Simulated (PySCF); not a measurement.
Two species compared at the same levels of theory.

First species: C₃H₁₀BN.
SMILES with atom numbers: `[CH3:1][CH2:2][CH2:3][BH:4][NH2:5]` (hydrogens: H6, H7, H8 on C1; H9, H10 on C2; H11, H12 on C3; H13 on B4; H14, H15 on N5)

Geometry (PBE0-D3(BJ)/def2-SVP, Å), atoms numbered from 1 in this order:
```
atom  x, y, z in Å
C1    -2.1399    0.5098    0.0579
C2    -0.6720    0.4036    0.4437
C3     0.1260   -0.5654   -0.4219
B4     1.6599   -0.7410   -0.0982
N5     2.2879   -0.0435    0.9318
H6    -2.2524    0.8492   -0.9847
H7    -2.6857    1.2184    0.7004
H8    -2.6423   -0.4679    0.1378
H9    -0.5989    0.0964    1.5031
H10   -0.2120    1.4075    0.3926
H11   -0.3375   -1.5709   -0.3924
H12    0.0465   -0.2754   -1.4880
H13    2.3431   -1.5027   -0.7535
H14    1.8030    0.6087    1.5358
H15    3.2690   -0.1476    1.1520
```

Second species: C3H10BN.
InChI=1S/C3H10BN/c1-2-3-5-4/h5H,2-4H2,1H3

Levels: CAM-B3LYP/def2-SVPD for dipole moment, HOMO energy, LUMO energy, HOMO–LUMO gap, static isotropic polarisability and electronic spatial extent ⟨r²⟩ about the centre of nuclear charge; TDDFT CAM-B3LYP/def2-SVPD for lowest singlet excitation; TDA CAM-B3LYP/def2-SVPD for lowest triplet excitation (Tamm–Dancoff); ΔSCF CAM-B3LYP/def2-SVPD for vertical ionisation energy; PBE0-D3(BJ)/def2-SVP for rotational constant A and rotational constant C. Geometries: PBE0-D3(BJ)/def2-SVP. All species are isolated and taken at one optimised geometry, non-relativistic unless stated; the electronic structure was computed with PySCF and density fitting.

Dipoles, sizes and rotational constants follow the conformer. The torsions of the flexible species, by atom-mapped SMILES:
- `[CH3:1][CH2:2][CH2:3][BH:4][NH2:5]`: C1–C2–C3–B4 180°, C2–C3–B4–N5 0°, H–N5–B4–C3 0°, H–N5–B4–C3 180°
- `[BH2:1][NH:2][CH2:3][CH2:4][CH3:5]`: B1–N2–C3–C4 -113°, N2–C3–C4–C5 -179°

Question: Which of the two has the higher S1 energy, and by how much?

Answer: The first: 7.40 eV against 7.24 eV, a difference of 0.16 eV.

Question: Which has the higher vertical ionisation energy?

Answer: The first: 10.54 eV against 10.02 eV, a difference of 0.52 eV.

Question: Which of the two has the higher LUMO energy, and by how much?

Answer: The second: 1.25 eV against 1.07 eV, a difference of 0.18 eV.

Question: Which of the two has the higher dipole moment, and by how much?

Answer: The second: 2.10 D against 1.48 D, a difference of 0.62 D.

Question: Which of the two has the higher HOMO energy, and by how much?

Answer: The second: -9.23 eV against -9.70 eV, a difference of 0.47 eV.

Question: Which of the two has the higher rotational constant C, and by how much?

Answer: The second: 2.140 GHz against 2.073 GHz, a difference of 0.067 GHz.

Question: Which has the higher T1 energy?

Answer: The first: 6.58 eV against 5.69 eV, a difference of 0.89 eV.

Question: Which has the higher static isotropic polarisability?

Answer: The second: 62.9 au against 61.6 au, a difference of 1.3 au.

On the first: A dipole of 1.48 D is allowed in Cs, and pure rotational transitions are dipole-allowed. The polarisability is 9.13 Å³ as a volume (1 au = 0.148185 Å³), or 1.54 au for each of the 40 electrons.

On the second: The polarisability is 9.33 Å³ as a volume (1 au = 0.148185 Å³), or 1.57 au for each of the 40 electrons.

Wall times with 15 atoms in the input: PBE0-D3(BJ)/def2-SVP geometry optimisation (2 runs), 41 to 77 s each; TDDFT CAM-B3LYP/def2-SVPD (2 runs), 88 s to 3.9 min each. They ran on one thread of Arm Neoverse N1 or Arm Neoverse V2. The times give a sense of scale, and aren't a controlled comparison. The hosts were shared with other jobs.
